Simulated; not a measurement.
Born–Oppenheimer molecular dynamics of CH₉N₃Si (14 atoms, charge 0, multiplicity 1). It starts from a rough guess of a transition structure, not a stationary point.

Level of theory: UKS LDA/STO-3G.

* ensemble: NVE (velocity Verlet)
* time step: 0.5 fs
* steps asked: 150
* starting velocities drawn for: 100 K
* seed: 324261

Frames 2.5 fs apart, positions in Å, forces in eV/Å.

Velocities at 15.0 fs (Å/ps):

```
Si 4.41 7.17 -11.53
H 6.18 70.30 -70.98
N 5.63 -3.20 -1.90
C -4.81 -4.11 11.13
H -33.54 -1.67 48.83
N 1.20 -0.94 7.73
N -8.79 -6.98 6.47
H -4.13 -10.03 10.04
H -5.35 -2.79 5.25
H 5.03 -17.97 -4.08
H 3.76 -32.22 24.22
H -21.58 1.57 -5.54
H 5.56 18.05 3.15
H 5.93 -21.81 6.98
```

```xyz
14
Properties=species:S:1:pos:R:3:forces:R:3 time_fs=15.0 energy_less_start_eV=-1.344 T=966
Si -0.095 0.575 -0.445 0.93 1.87 -3.79
H 0.222 1.283 -1.889 1.00 -2.23 1.75
N 0.755 -0.925 -0.057 -4.76 5.34 4.69
C 0.610 -1.889 1.021 -1.26 -0.38 2.65
H 1.252 -1.510 -0.540 5.36 -3.83 -7.53
N 0.148 1.992 0.505 -0.70 0.04 1.15
N -1.787 0.553 -0.762 -1.48 -1.08 0.73
H 0.989 -1.498 2.010 -0.55 -0.24 -0.29
H -0.456 -2.240 1.139 0.52 0.19 0.38
H 1.212 -2.828 0.840 -0.34 0.90 -0.27
H -0.607 2.733 0.543 0.99 -0.82 0.07
H 1.074 2.298 0.856 -0.32 0.03 -0.04
H -2.206 -0.153 -1.425 0.37 0.78 0.61
H -2.284 1.474 -0.796 0.22 -0.56 -0.09
14
Properties=species:S:1:pos:R:3:forces:R:3 time_fs=17.5 energy_less_start_eV=-1.642 T=1151
Si -0.083 0.595 -0.478 0.57 1.78 -3.67
H 0.261 1.387 -2.003 0.47 -2.53 2.55
N 0.760 -0.923 -0.052 0.71 -1.03 -0.40
C 0.595 -1.900 1.054 -0.35 -0.32 0.46
H 1.313 -1.617 -0.629 -0.42 2.38 -1.50
N 0.149 1.987 0.525 -0.34 -2.93 -0.19
N -1.810 0.534 -0.743 1.52 -0.85 2.36
H 0.964 -1.528 2.030 -0.20 0.10 0.27
H -0.457 -2.243 1.163 -0.04 0.01 0.35
H 1.208 -2.838 0.827 -0.68 1.18 0.19
H -0.590 2.650 0.607 -1.41 1.36 0.29
H 1.036 2.310 0.850 1.58 0.56 0.60
H -2.191 -0.103 -1.416 -0.62 -1.14 -1.19
H -2.274 1.425 -0.781 -0.78 1.42 -0.11
14
Properties=species:S:1:pos:R:3:forces:R:3 time_fs=20.0 energy_less_start_eV=-1.806 T=1262
Si -0.070 0.619 -0.518 0.26 0.97 -2.35
H 0.330 1.343 -1.969 0.26 -2.23 2.17
N 0.764 -0.920 -0.046 2.66 -2.83 -3.12
C 0.579 -1.912 1.090 -0.41 1.47 -1.28
H 1.393 -1.638 -0.844 -2.94 4.06 2.70
N 0.149 1.972 0.546 0.27 -0.83 0.38
N -1.828 0.510 -0.715 0.50 -0.08 1.11
H 0.928 -1.552 2.064 0.17 0.40 0.47
H -0.460 -2.244 1.208 -0.60 -0.12 0.14
H 1.170 -2.787 0.821 0.27 -0.46 0.10
H -0.634 2.626 0.686 -0.06 0.13 0.18
H 1.067 2.347 0.871 -0.51 -0.28 -0.24
H -2.203 -0.104 -1.461 0.08 -0.08 -0.17
H -2.299 1.440 -0.773 0.04 -0.10 -0.10
14
Properties=species:S:1:pos:R:3:forces:R:3 time_fs=22.5 energy_less_start_eV=-2.720 T=1845
Si -0.056 0.644 -0.564 -0.58 -1.19 1.97
H 0.419 1.171 -1.817 0.92 -0.69 -0.78
N 0.779 -0.929 -0.053 0.46 0.05 -1.80
C 0.560 -1.917 1.120 -0.65 2.48 -1.66
H 1.312 -1.433 -0.912 -1.58 1.24 2.54
N 0.149 1.954 0.568 -0.78 0.98 0.58
N -1.844 0.487 -0.682 -0.52 0.17 -0.58
H 0.899 -1.555 2.120 0.14 0.24 -0.44
H -0.493 -2.251 1.260 -0.03 0.12 -0.23
H 1.147 -2.761 0.821 0.74 -1.32 0.04
H -0.683 2.611 0.775 1.60 -1.26 -0.23
H 1.077 2.371 0.880 -1.20 -0.64 -0.54
H -2.210 -0.112 -1.516 0.80 1.05 1.18
H -2.325 1.453 -0.771 0.66 -1.22 -0.06
14
Properties=species:S:1:pos:R:3:forces:R:3 time_fs=25.0 energy_less_start_eV=-1.961 T=1367
Si -0.044 0.667 -0.604 -2.52 -2.84 7.41
H 0.571 0.959 -1.723 2.45 0.74 -4.35
N 0.794 -0.936 -0.064 -5.36 5.08 7.38
C 0.538 -1.912 1.141 0.81 0.77 -2.95
H 1.163 -1.175 -0.883 3.51 -4.00 -5.79
N 0.147 1.938 0.592 -1.07 -1.03 -1.19
N -1.861 0.463 -0.651 1.08 0.01 -0.07
H 0.880 -1.543 2.152 0.12 0.20 -0.93
H -0.528 -2.251 1.298 0.49 0.36 -0.53
H 1.159 -2.799 0.829 -0.51 0.34 0.74
H -0.653 2.534 0.854 -0.15 -0.08 0.13
H 1.030 2.362 0.863 0.86 0.20 0.06
H -2.176 -0.067 -1.513 0.28 0.05 0.10
H -2.317 1.405 -0.772 0.03 0.20 -0.01
14
Properties=species:S:1:pos:R:3:forces:R:3 time_fs=27.5 energy_less_start_eV=-2.152 T=1480
Si -0.036 0.684 -0.631 0.14 -2.48 3.80
H 0.839 0.779 -1.835 -0.55 0.32 0.20
N 0.791 -0.925 -0.053 -1.62 3.42 -0.73
C 0.520 -1.901 1.148 1.31 -0.19 -3.52
H 1.156 -1.106 -1.064 0.01 -2.33 2.31
N 0.140 1.917 0.611 0.57 -1.94 -2.19
N -1.874 0.440 -0.621 2.15 0.14 0.80
H 0.868 -1.517 2.134 0.21 0.40 -0.43
H -0.538 -2.232 1.307 0.14 0.25 -0.46
H 1.145 -2.823 0.876 -0.84 0.92 0.69
H -0.634 2.453 0.942 -1.70 0.92 0.66
H 1.023 2.361 0.846 0.93 0.28 0.08
H -2.126 -0.021 -1.506 -0.28 -1.00 -1.27
H -2.307 1.369 -0.775 -0.46 1.29 0.05
14
Properties=species:S:1:pos:R:3:forces:R:3 time_fs=30.0 energy_less_start_eV=-1.362 T=977
Si -0.028 0.696 -0.649 1.89 -2.95 1.60
H 1.084 0.624 -1.955 -2.39 0.75 2.17
N 0.780 -0.898 -0.042 0.15 1.57 -3.62
C 0.509 -1.891 1.137 0.41 1.38 -2.71
H 1.170 -1.180 -1.158 -1.22 -0.83 4.80
N 0.135 1.891 0.622 0.13 0.74 -0.39
N -1.878 0.418 -0.588 0.84 0.84 -1.43
H 0.868 -1.468 2.090 0.08 0.42 0.07
H -0.541 -2.198 1.289 -0.40 0.12 -0.20
H 1.088 -2.802 0.961 0.29 -0.39 -0.17
H -0.690 2.410 1.058 1.04 -0.70 -0.71
H 1.061 2.372 0.832 -1.11 -0.53 -0.25
H -2.088 -0.022 -1.556 0.02 -0.04 0.58
H -2.318 1.393 -0.773 0.27 -0.37 0.25
14
Properties=species:S:1:pos:R:3:forces:R:3 time_fs=32.5 energy_less_start_eV=-1.641 T=1153
Si -0.017 0.702 -0.663 2.01 -3.32 1.33
H 1.193 0.513 -1.954 -2.75 1.26 2.18
N 0.769 -0.866 -0.044 -0.18 -0.11 -1.37
C 0.499 -1.874 1.114 -0.26 2.81 -1.27
H 1.118 -1.306 -0.986 -0.49 -0.20 2.04
N 0.131 1.866 0.630 -0.31 0.79 -0.25
N -1.878 0.399 -0.560 0.58 1.09 -2.59
H 0.871 -1.396 2.047 -0.34 0.01 -0.03
H -0.564 -2.156 1.258 -0.18 0.22 -0.06
H 1.046 -2.800 1.037 0.80 -0.81 -0.72
H -0.698 2.335 1.138 1.38 -0.81 -1.08
H 1.046 2.358 0.806 -0.73 -0.23 0.03
H -2.051 -0.029 -1.578 -0.05 0.38 1.50
H -2.316 1.402 -0.757 0.51 -1.09 0.29
14
Properties=species:S:1:pos:R:3:forces:R:3 time_fs=35.0 energy_less_start_eV=-1.845 T=1287
Si -0.001 0.700 -0.674 1.04 -3.50 2.12
H 1.142 0.478 -1.826 -2.17 1.64 1.18
N 0.756 -0.832 -0.051 -1.64 0.75 3.54
C 0.489 -1.843 1.084 -0.24 1.88 0.67
H 1.049 -1.466 -0.723 1.56 -2.05 -4.17
N 0.126 1.843 0.637 0.89 -1.32 -2.56
N -1.875 0.385 -0.543 1.87 0.54 -1.06
H 0.854 -1.324 2.003 -0.53 -0.44 0.10
H -0.595 -2.101 1.224 0.34 0.21 -0.03
H 1.043 -2.833 1.072 -0.17 1.14 -0.89
H -0.640 2.219 1.165 -1.40 0.49 0.65
H 0.996 2.333 0.783 1.13 0.77 0.45
H -2.019 -0.019 -1.523 -0.53 -0.38 -0.08
H -2.288 1.355 -0.725 -0.15 0.25 0.08
14
Properties=species:S:1:pos:R:3:forces:R:3 time_fs=37.5 energy_less_start_eV=-1.563 T=1101
Si 0.016 0.691 -0.681 -3.26 -2.65 5.44
H 0.976 0.537 -1.642 1.50 1.35 -2.81
N 0.738 -0.799 -0.047 1.41 -5.50 -0.91
C 0.476 -1.804 1.057 -0.84 1.50 2.09
H 1.044 -1.688 -0.643 -0.26 3.57 -1.27
N 0.125 1.817 0.633 1.42 -0.11 -1.95
N -1.865 0.373 -0.531 2.66 0.20 0.33
H 0.809 -1.276 1.969 -0.28 -0.43 0.71
H -0.610 -2.035 1.188 0.19 -0.08 0.02
H 1.034 -2.807 1.055 -0.42 1.52 -0.77
H -0.648 2.122 1.219 -0.79 0.11 0.34
H 0.996 2.346 0.784 0.08 0.22 0.30
H -2.019 -0.032 -1.473 -0.80 -0.89 -1.38
H -2.268 1.323 -0.688 -0.61 1.19 -0.12
14
Properties=species:S:1:pos:R:3:forces:R:3 time_fs=40.0 energy_less_start_eV=-1.464 T=1043
Si 0.027 0.677 -0.675 -5.45 -2.26 6.91
H 0.899 0.678 -1.625 3.44 1.24 -4.89
N 0.726 -0.787 -0.046 2.44 -6.34 -2.45
C 0.460 -1.755 1.040 -1.63 2.49 2.40
H 1.034 -1.727 -0.655 -0.55 4.63 -0.63
N 0.129 1.790 0.622 0.05 1.88 0.68
N -1.843 0.362 -0.518 1.28 0.62 -1.50
H 0.747 -1.252 1.974 0.02 -0.25 0.79
H -0.615 -1.974 1.153 -0.39 -0.41 0.05
H 1.005 -2.701 0.994 0.40 -0.22 -0.39
H -0.694 2.031 1.286 1.66 -0.59 -1.46
H 1.001 2.372 0.801 -1.16 -0.62 0.00
H -2.061 -0.088 -1.486 -0.24 0.30 0.61
H -2.278 1.347 -0.657 0.13 -0.47 -0.11
14
Properties=species:S:1:pos:R:3:forces:R:3 time_fs=42.5 energy_less_start_eV=-2.949 T=1991
Si 0.027 0.657 -0.657 -0.47 -0.97 0.66
H 0.986 0.886 -1.851 -1.36 0.08 1.07
N 0.723 -0.800 -0.055 0.99 -0.55 -0.86
C 0.436 -1.695 1.035 -1.70 1.66 2.28
H 0.998 -1.516 -0.714 0.84 -0.05 -2.33
N 0.133 1.770 0.613 -0.28 1.24 0.28
N -1.816 0.354 -0.512 0.12 0.71 -2.14
H 0.685 -1.244 2.021 0.19 -0.14 -0.04
H -0.640 -1.936 1.120 -0.33 -0.44 0.01
H 0.998 -2.603 0.908 0.57 -1.02 0.07
H -0.659 1.911 1.280 0.51 -0.13 -0.45
H 0.949 2.367 0.821 0.01 -0.01 0.06
H -2.118 -0.131 -1.469 0.34 0.80 1.44
H -2.282 1.348 -0.633 0.56 -1.17 -0.05
```

Of the whole run (75 fs, mean temperature of the second half 1355 K): The conserved energy stayed within 1.7 meV per atom of its start (net change -0.026 meV per atom), so the integration is sound. The system heated up, since it started high on the potential surface and ran downhill. A run of 0.075 ps of so small a system gives no equilibrium averages. The orbitals stay closed-shell, which can raise the energy where a bond breaks towards radicals; this wasn't checked here. Limits of this set-up: minimal basis.

The run took 9.6 min on 1 thread of Intel(R) Xeon(R) Platinum 8175M CPU @ 2.50GHz (Skylake/Cascade Lake) (shared host), peak memory 0.13 GiB.
